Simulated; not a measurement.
**Nudged elastic band run: C2H7AlB2O**

The input (input.yaml):

```yaml
crystal:
  periodic: [false, false, false]
  atoms:
    - { symbol: C, position_ang: [-0.51718, -1.437125, 2.319168] }
    - { symbol: O, position_ang: [0.513606, -1.563687, 1.260222] }
    - { symbol: Al, position_ang: [0.220554, -0.587284, -0.131349] }
    - { symbol: B, position_ang: [1.211368, 0.066489, -1.769378] }
    - { symbol: C, position_ang: [0.481448, 1.485217, -1.597309] }
    - { symbol: B, position_ang: [-0.845196, 0.978372, -0.853044] }
    - { symbol: H, position_ang: [-1.000054, -2.433085, 2.499733] }
    - { symbol: H, position_ang: [-1.337621, -0.701348, 2.106027] }
    - { symbol: H, position_ang: [-0.032653, -1.127183, 3.281499] }
    - { symbol: H, position_ang: [1.742221, -0.262295, -2.774272] }
    - { symbol: H, position_ang: [0.440563, 2.223944, -2.424091] }
    - { symbol: H, position_ang: [1.069937, 1.961398, -0.759479] }
    - { symbol: H, position_ang: [-1.926492, 1.361887, -1.143025] }
basis:
  gaussian: { orbitals: STO-3G }
hamiltonian:
  xc: blyp
  dispersion: d4
neb:
  order_check: false
  images: 5
  f_tol: 0.05
  max_iterations: 60
  final_atoms:
    - { symbol: C, position_ang: [-0.22392417, -1.44153128, 1.94188767] }
    - { symbol: O, position_ang: [-0.53470055, -1.73498152, 0.48722842] }
    - { symbol: Al, position_ang: [0.69709107, -0.89608416, -0.77580338] }
    - { symbol: B, position_ang: [1.05428605, 0.90829405, -0.39252347] }
    - { symbol: C, position_ang: [0.78680836, 1.90068562, -1.54021924] }
    - { symbol: B, position_ang: [-0.3523037, 0.72577178, -1.38780562] }
    - { symbol: H, position_ang: [0.02670715, -0.35872339, 2.07264777] }
    - { symbol: H, position_ang: [0.65869496, -2.06800967, 2.20267854] }
    - { symbol: H, position_ang: [-1.09722028, -1.73097153, 2.57276633] }
    - { symbol: H, position_ang: [-1.34238869, -1.11412761, 0.28150021] }
    - { symbol: H, position_ang: [1.42048046, 2.02523306, -2.44450092] }
    - { symbol: H, position_ang: [0.38569719, 2.89205407, -1.24295035] }
    - { symbol: H, position_ang: [-1.45872684, 0.85769058, -1.76020395] }
  initial_path:
    images:
      - { positions_ang: [[-0.51718, -1.437125, 2.319168], [0.513606, -1.563687, 1.260222], [0.220554, -0.587284, -0.131349], [1.211368, 0.066489, -1.769378], [0.481448, 1.485217, -1.597309], [-0.845196, 0.978372, -0.853044], [-1.000054, -2.433085, 2.499733], [-1.337621, -0.701348, 2.106027], [-0.032653, -1.127183, 3.281499], [1.742221, -0.262295, -2.774272], [0.440563, 2.223944, -2.424091], [1.069937, 1.961398, -0.759479], [-1.926492, 1.361887, -1.143025]] }
      - { positions_ang: [[-0.47570212, -1.52736577, 2.20192266], [0.50898248, -1.25364507, 1.47413304], [0.27313909, -0.32137136, -0.00800756], [1.23256865, 0.0796087, -1.72140941], [0.41225546, 1.43426479, -1.73393008], [-0.7489634, 1.23911067, -0.79631509], [-0.73657862, -2.43466228, 2.06264663], [-1.37224954, -0.88493568, 2.0188044], [-0.14568044, -1.46477706, 3.18414254], [1.66055454, -0.54833723, -1.94921504], [0.14726182, 1.83575026, -2.54392864], [1.01938104, 2.04180159, -1.27292407], [-1.75446797, 1.76985844, -0.90121738]] }
      - { positions_ang: [[-0.43422424, -1.61760654, 2.08467733], [0.50435896, -0.94360313, 1.68804408], [0.32572419, -0.05545871, 0.11533387], [1.25376931, 0.09272839, -1.67344082], [0.34306292, 1.38331258, -1.87055115], [-0.65273079, 1.49984935, -0.73958619], [-0.47310324, -2.43623957, 1.62556025], [-1.40687807, -1.06852336, 1.9315818], [-0.25870788, -1.80237113, 3.08678608], [1.57888808, -0.83437947, -1.12415808], [-0.14603936, 1.44755651, -2.66376627], [0.96882508, 2.12220518, -1.78636914], [-1.58244395, 2.17782988, -0.65940976]] }
      - { positions_ang: [[-0.39274636, -1.70784731, 1.96743199], [0.49973543, -0.6335612, 1.90195512], [0.37830928, 0.21045393, 0.23867531], [1.27496996, 0.10584809, -1.62547223], [0.27387037, 1.33236038, -2.00717223], [-0.55649819, 1.76058802, -0.68285728], [-0.20962786, -2.43781685, 1.18847388], [-1.44150661, -1.25211104, 1.84435921], [-0.37173532, -2.13996519, 2.98942963], [1.49722162, -1.1204217, -0.29910112], [-0.43934054, 1.05936277, -2.78360391], [0.91826911, 2.20260877, -2.29981422], [-1.41041992, 2.58580132, -0.41760214]] }
      - { positions_ang: [[-0.33647229, -1.6190753, 1.95891722], [0.15492344, -1.00070131, 1.43037955], [0.48456988, -0.1583921, -0.09948426], [1.20140865, 0.37333007, -1.21448931], [0.4448497, 1.52180212, -1.85152123], [-0.48843336, 1.41564928, -0.91784006], [-0.13084953, -1.7447857, 1.48319851], [-0.74143942, -1.52407725, 1.96379898], [-0.61356364, -2.00363397, 2.85054186], [0.55068485, -1.11832367, -0.10556734], [0.18059979, 1.38131953, -2.67056958], [0.74074514, 2.43242387, -1.94752626], [-1.42652223, 2.00976441, -0.86513608]] }
      - { positions_ang: [[-0.28019823, -1.53030329, 1.95040245], [-0.18988856, -1.36784141, 0.95880398], [0.59083048, -0.52723813, -0.43764382], [1.12784735, 0.64081206, -0.80350639], [0.61582903, 1.71124387, -1.69587023], [-0.42036853, 1.07071053, -1.15282284], [-0.05207119, -1.05175454, 1.77792314], [-0.04137223, -1.79604346, 2.08323876], [-0.85539196, -1.86730275, 2.71165409], [-0.39585192, -1.11622564, 0.08796643], [0.80054012, 1.70327629, -2.55753525], [0.56322117, 2.66223897, -1.59523831], [-1.44262453, 1.4337275, -1.31267001]] }
      - { positions_ang: [[-0.22392417, -1.44153128, 1.94188767], [-0.53470055, -1.73498152, 0.48722842], [0.69709107, -0.89608416, -0.77580338], [1.05428605, 0.90829405, -0.39252347], [0.78680836, 1.90068562, -1.54021924], [-0.3523037, 0.72577178, -1.38780562], [0.02670715, -0.35872339, 2.07264777], [0.65869496, -2.06800967, 2.20267854], [-1.09722028, -1.73097153, 2.57276633], [-1.34238869, -1.11412761, 0.28150021], [1.42048046, 2.02523306, -2.44450092], [0.38569719, 2.89205407, -1.24295035], [-1.45872684, 0.85769058, -1.76020395]] }
```

Command:

```bash
$ dft run input.yaml --threads 1 --pin off --max-ram 2048MiB --backend cpu --events-out ev --progress --plain --runs-dir out
```

Output, in part (warnings, iteration lines):

```
NEB end point (image 0): max|allowed force component| = 1.506e-2 eV/Å (the criterion of neb.relax_end_points is 1.000e-2)
NEB end point (image 6): max|allowed force component| = 1.150e-2 eV/Å (the criterion of neb.relax_end_points is 1.000e-2)
NEB iter   1: max|band force component| = 2.855e2 eV/Å  barrier→ = 120.2929 eV  barrier← = 117.2561 eV  Δτ_max = 0.2000 Å  (515 SCF iters)
NEB iter   2: max|band force component| = 1.065e2 eV/Å  barrier→ = 64.8323 eV  barrier← = 61.7954 eV  Δτ_max = 0.2000 Å  (163 SCF iters)
NEB iter   3: max|band force component| = 5.586e1 eV/Å  barrier→ = 34.4474 eV  barrier← = 31.4105 eV  Δτ_max = 0.2000 Å  (164 SCF iters)
NEB iter   4: max|band force component| = 2.934e1 eV/Å  barrier→ = 19.7558 eV  barrier← = 16.7189 eV  Δτ_max = 0.2000 Å  (166 SCF iters)
NEB iter   5: max|band force component| = 1.310e1 eV/Å  barrier→ = 11.8399 eV  barrier← = 8.8030 eV  Δτ_max = 0.2000 Å  (164 SCF iters)
NEB iter   6: max|band force component| = 7.548e0 eV/Å  barrier→ = 7.6261 eV  barrier← = 4.5893 eV  Δτ_max = 0.2000 Å  (157 SCF iters)
NEB iter   7: max|band force component| = 4.513e0 eV/Å  barrier→ = 5.3517 eV  barrier← = 2.3148 eV  Δτ_max = 0.2000 Å  (153 SCF iters)
NEB iter   8: max|band force component| = 4.024e0 eV/Å  barrier→ = 4.2106 eV  barrier← = 1.1737 eV  Δτ_max = 0.2000 Å  (159 SCF iters)
NEB iter   9: max|band force component| = 3.209e0 eV/Å  barrier→ = 3.7230 eV  barrier← = 0.6861 eV  Δτ_max = 0.2000 Å  (152 SCF iters)
NEB iter  10: max|band force component| = 1.710e0 eV/Å  barrier→ = 3.5037 eV  barrier← = 0.4668 eV  Δτ_max = 0.2000 Å  (151 SCF iters)
NEB iter  11: max|band force component| = 1.618e0 eV/Å  barrier→ = 3.3324 eV  barrier← = 0.2956 eV  Δτ_max = 0.2000 Å  (154 SCF iters)
NEB iter  12: max|band force component| = 1.299e0 eV/Å  barrier→ = 3.2077 eV  barrier← = 0.1709 eV  Δτ_max = 0.2000 Å  (150 SCF iters)
NEB iter  13: max|band force component| = 2.555e0 eV/Å  barrier→ = 3.1396 eV  barrier← = 0.1027 eV  Δτ_max = 0.0997 Å  (145 SCF iters)
NEB iter  14: max|band force component| = 6.123e-1 eV/Å  barrier→ = 3.1219 eV  barrier← = 0.0851 eV  Δτ_max = 0.2000 Å  (141 SCF iters)
NEB iter  15: max|band force component| = 6.524e-1 eV/Å  barrier→ = 3.0920 eV  barrier← = 0.0551 eV  Δτ_max = 0.2000 Å  (142 SCF iters)
NEB iter  16: max|band force component| = 8.559e-1 eV/Å  barrier→ = 3.0772 eV  barrier← = 0.0404 eV  Δτ_max = 0.1009 Å  (152 SCF iters)
NEB iter  17: max|band force component| = 3.787e-1 eV/Å  barrier→ = 3.0711 eV  barrier← = 0.0342 eV  CI = image 5  Δτ_max = 0.2000 Å  (142 SCF iters)
NEB iter  18: max|band force component| = 6.053e-1 eV/Å  barrier→ = 3.0688 eV  barrier← = 0.0319 eV  CI = image 5  Δτ_max = 0.1004 Å  (152 SCF iters)
NEB iter  19: max|band force component| = 8.179e-1 eV/Å  barrier→ = 3.0759 eV  barrier← = 0.0391 eV  CI = image 5  Δτ_max = 0.1001 Å  (143 SCF iters)
NEB iter  20: max|band force component| = 9.729e-1 eV/Å  barrier→ = 3.0826 eV  barrier← = 0.0457 eV  CI = image 5  Δτ_max = 0.2000 Å  (142 SCF iters)
NEB iter  21: max|band force component| = 6.852e-1 eV/Å  barrier→ = 3.0836 eV  barrier← = 0.0468 eV  CI = image 5  Δτ_max = 0.1002 Å  (156 SCF iters)
NEB iter  22: max|band force component| = 4.358e-1 eV/Å  barrier→ = 3.0891 eV  barrier← = 0.0522 eV  CI = image 5  Δτ_max = 0.1004 Å  (140 SCF iters)
NEB iter  23: max|band force component| = 5.145e-1 eV/Å  barrier→ = 3.0952 eV  barrier← = 0.0583 eV  CI = image 5  Δτ_max = 0.0501 Å  (140 SCF iters)
NEB iter  24: max|band force component| = 3.902e-1 eV/Å  barrier→ = 3.0978 eV  barrier← = 0.0609 eV  CI = image 5  Δτ_max = 0.1000 Å  (140 SCF iters)
NEB iter  25: max|band force component| = 3.924e-1 eV/Å  barrier→ = 3.1045 eV  barrier← = 0.0677 eV  CI = image 5  Δτ_max = 0.1005 Å  (139 SCF iters)
NEB iter  26: max|band force component| = 5.297e-1 eV/Å  barrier→ = 3.1030 eV  barrier← = 0.0662 eV  CI = image 5  Δτ_max = 0.0501 Å  (138 SCF iters)
NEB iter  27: max|band force component| = 6.369e-1 eV/Å  barrier→ = 3.1034 eV  barrier← = 0.0666 eV  CI = image 5  Δτ_max = 0.1004 Å  (141 SCF iters)
NEB iter  28: max|band force component| = 6.673e-1 eV/Å  barrier→ = 3.0977 eV  barrier← = 0.0609 eV  CI = image 5  Δτ_max = 0.2000 Å  (139 SCF iters)
NEB iter  29: max|band force component| = 8.544e-1 eV/Å  barrier→ = 3.0854 eV  barrier← = 0.0485 eV  CI = image 5  Δτ_max = 0.2000 Å  (143 SCF iters)
NEB iter  30: max|band force component| = 8.711e-1 eV/Å  barrier→ = 3.0784 eV  barrier← = 0.0416 eV  CI = image 5  Δτ_max = 0.2000 Å  (143 SCF iters)
NEB iter  31: max|band force component| = 7.188e-1 eV/Å  barrier→ = 3.0797 eV  barrier← = 0.0428 eV  CI = image 5  Δτ_max = 0.2000 Å  (149 SCF iters)
NEB iter  32: max|band force component| = 4.193e-1 eV/Å  barrier→ = 3.0841 eV  barrier← = 0.0472 eV  CI = image 5  Δτ_max = 0.2000 Å  (138 SCF iters)
NEB iter  33: max|band force component| = 4.496e-1 eV/Å  barrier→ = 3.1126 eV  barrier← = 0.0757 eV  CI = image 5  Δτ_max = 0.1005 Å  (139 SCF iters)
NEB iter  34: max|band force component| = 5.320e-1 eV/Å  barrier→ = 3.1324 eV  barrier← = 0.0955 eV  CI = image 5  Δτ_max = 0.1003 Å  (136 SCF iters)
NEB iter  35: max|band force component| = 6.958e-1 eV/Å  barrier→ = 3.1491 eV  barrier← = 0.1123 eV  CI = image 5  Δτ_max = 0.2000 Å  (138 SCF iters)
NEB iter  36: max|band force component| = 9.531e-1 eV/Å  barrier→ = 3.2468 eV  barrier← = 0.2100 eV  CI = image 5  Δτ_max = 0.2000 Å  (135 SCF iters)
NEB iter  37: max|band force component| = 1.463e0 eV/Å  barrier→ = 3.4640 eV  barrier← = 0.4271 eV  CI = image 5  Δτ_max = 0.2000 Å  (140 SCF iters)
NEB iter  38: max|band force component| = 1.896e0 eV/Å  barrier→ = 3.8079 eV  barrier← = 0.7710 eV  CI = image 5  Δτ_max = 0.2000 Å  (138 SCF iters)
NEB iter  39: max|band force component| = 2.362e0 eV/Å  barrier→ = 4.1465 eV  barrier← = 1.1097 eV  CI = image 5  Δτ_max = 0.2000 Å  (142 SCF iters)
NEB iter  40: max|band force component| = 1.749e0 eV/Å  barrier→ = 4.5169 eV  barrier← = 1.4800 eV  CI = image 5  Δτ_max = 0.1978 Å  (148 SCF iters)
NEB iter  41: max|band force component| = 2.822e0 eV/Å  barrier→ = 4.7006 eV  barrier← = 1.6637 eV  CI = image 3  Δτ_max = 0.1018 Å  (154 SCF iters)
NEB iter  42: max|band force component| = 2.831e0 eV/Å  barrier→ = 4.3701 eV  barrier← = 1.3333 eV  CI = image 3  Δτ_max = 0.2000 Å  (144 SCF iters)
NEB iter  43: max|band force component| = 2.509e0 eV/Å  barrier→ = 3.8997 eV  barrier← = 0.8628 eV  CI = image 3  Δτ_max = 0.2000 Å  (152 SCF iters)
NEB iter  44: max|band force component| = 2.248e0 eV/Å  barrier→ = 3.8472 eV  barrier← = 0.8103 eV  CI = image 3  Δτ_max = 0.2000 Å  (143 SCF iters)
NEB iter  45: max|band force component| = 2.013e0 eV/Å  barrier→ = 3.8342 eV  barrier← = 0.7973 eV  CI = image 3  Δτ_max = 0.1999 Å  (141 SCF iters)
NEB iter  46: max|band force component| = 1.893e0 eV/Å  barrier→ = 3.9841 eV  barrier← = 0.9473 eV  CI = image 3  Δτ_max = 0.2000 Å  (155 SCF iters)
NEB iter  47: max|band force component| = 4.470e0 eV/Å  barrier→ = 3.9261 eV  barrier← = 0.8893 eV  CI = image 3  Δτ_max = 0.1003 Å  (156 SCF iters)
NEB iter  48: max|band force component| = 1.411e0 eV/Å  barrier→ = 3.6929 eV  barrier← = 0.6561 eV  CI = image 3  Δτ_max = 0.1998 Å  (144 SCF iters)
NEB iter  49: max|band force component| = 2.010e0 eV/Å  barrier→ = 3.1090 eV  barrier← = 0.0722 eV  CI = image 5  Δτ_max = 0.1003 Å  (142 SCF iters)
NEB iter  50: max|band force component| = 1.707e0 eV/Å  barrier→ = 3.1482 eV  barrier← = 0.1113 eV  CI = image 3  Δτ_max = 0.2000 Å  (153 SCF iters)
NEB iter  51: max|band force component| = 2.149e0 eV/Å  barrier→ = 3.1015 eV  barrier← = 0.0646 eV  CI = image 5  Δτ_max = 0.1995 Å  (153 SCF iters)
NEB iter  52: max|band force component| = 2.355e0 eV/Å  barrier→ = 3.0895 eV  barrier← = 0.0527 eV  CI = image 5  Δτ_max = 0.2000 Å  (161 SCF iters)
NEB iter  53: max|band force component| = 2.235e0 eV/Å  barrier→ = 3.0864 eV  barrier← = 0.0496 eV  CI = image 5  Δτ_max = 0.1992 Å  (148 SCF iters)
NEB iter  54: max|band force component| = 2.052e0 eV/Å  barrier→ = 3.0750 eV  barrier← = 0.0382 eV  CI = image 5  Δτ_max = 0.1989 Å  (149 SCF iters)
NEB iter  55: max|band force component| = 1.127e0 eV/Å  barrier→ = 3.0791 eV  barrier← = 0.0423 eV  CI = image 5  Δτ_max = 0.1982 Å  (143 SCF iters)
NEB iter  56: max|band force component| = 8.836e-1 eV/Å  barrier→ = 3.0866 eV  barrier← = 0.0497 eV  CI = image 5  Δτ_max = 0.2000 Å  (147 SCF iters)
NEB iter  57: max|band force component| = 1.533e0 eV/Å  barrier→ = 3.1014 eV  barrier← = 0.0645 eV  CI = image 5  Δτ_max = 0.1004 Å  (147 SCF iters)
NEB iter  58: max|band force component| = 1.072e0 eV/Å  barrier→ = 3.1071 eV  barrier← = 0.0703 eV  CI = image 5  Δτ_max = 0.1001 Å  (140 SCF iters)
NEB iter  59: max|band force component| = 7.516e-1 eV/Å  barrier→ = 3.1073 eV  barrier← = 0.0704 eV  CI = image 5  Δτ_max = 0.0997 Å  (140 SCF iters)
NEB iter  60: max|band force component| = 1.239e0 eV/Å  barrier→ = 3.1021 eV  barrier← = 0.0652 eV  CI = image 5  Δτ_max = 0.1009 Å  (141 SCF iters)
Error: NEB band did not converge after 60 iterations: max|band force component| = 1.24e0 eV/Å (threshold 5.0e-2); raise `neb.max_iterations` in a new run, which can start from the last band evaluated (`neb.initial_path`, with `crystal.atoms` and `neb.final_atoms` set to its first and last images), …
```

The run ended unconverged. The band didn't meet its force threshold, so its energies are provisional: the largest band force was still 1.24 eV/Å, and over the last iterations the top stayed at 3.11 eV. Neighbouring images lie up to 3.8 Å apart, so the band is torn or far too coarse. Inner images lie below an end point, which means an intermediate or an end that isn't the lowest structure nearby. The orbitals stay closed-shell, which can raise the energy where a bond breaks towards radicals; this wasn't checked here. Limits of this set-up: minimal basis.

Final band (atoms are numbered from 1 in the order of the input):

| image | path coordinate (Å) | energy (eV) | B4–H10 (Å) | O2–H10 (Å) | B4–B6 (Å) |
| --- | --- | --- | --- | --- | --- |
| 0 | 0.00 | 0.00 | 1.18 | 4.41 | 2.43 |
| 1 | 3.52 | 0.01 | 1.18 | 4.38 | 2.42 |
| 2 | 7.04 | 0.32 | 1.20 | 3.09 | 1.60 |
| 3 | 10.63 | 0.19 | 3.27 | 3.01 | 1.69 |
| 4 | 14.45 | -0.44 | 3.33 | 2.90 | 1.61 |
| 5 | 18.24 | 3.10 | 3.81 | 1.03 | 1.74 |
| 6 | 21.90 | 3.04 | 3.21 | 1.04 | 1.73 |

Time of the run: 12 min on 1 thread of Arm Neoverse V2, on a shared host, peak memory 0.21 GiB.
